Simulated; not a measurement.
All-electron atom: Pa51+ in [Kr] 4d4. Calculated with a radial shooting solver on a logarithmic mesh with Libxc functionals: non-relativistic Kohn-Sham, LDA (Slater exchange, Perdew-Wang correlation), spin-unpolarised, spherical densities, point nucleus; relativity is left out, which matters for an element this heavy.

Radial electron density D(r) = 4 pi r^2 rho(r):

```
   r/bohr * D(r) (the largest magnitude, 167, reaches the edge; | marks zero)
0.0005514 |*
0.0007009 |*
 0.000891 | *
 0.001133 | *
  0.00144 |   *
 0.001831 |    *
 0.002327 |       *
 0.002958 |           *
 0.003731 |               *
 0.004743 |                    *
 0.006029 |                          *
 0.007665 |                                *
 0.009744 |                                    *
  0.01239 |                                      *
  0.01575 |                                     *
  0.02002 |                                   *
  0.02545 |                                     *
  0.03235 |                                           *
  0.04113 |                                                   *
  0.05228 |                                                      *
  0.06646 |                                                 *
  0.08449 |                                            *
   0.1074 |                                               *
   0.1365 |                                                *
   0.1722 |                                   *
   0.2189 |                    *
   0.2783 |                  *
   0.3538 |               *
   0.4497 |      *
   0.5717 |*
   0.7268 *
   0.9239 *
```

D(r) has 4 maxima, at r = 0.0125, 0.0502, 0.125, 0.297 bohr, and minima at 0.0212, 0.0865, 0.255 bohr, inside which lie 1.91, 11.47, 29.52 electrons.

Cost: the run behind this took 0.07 s (wall time) on one thread (processor not recorded).
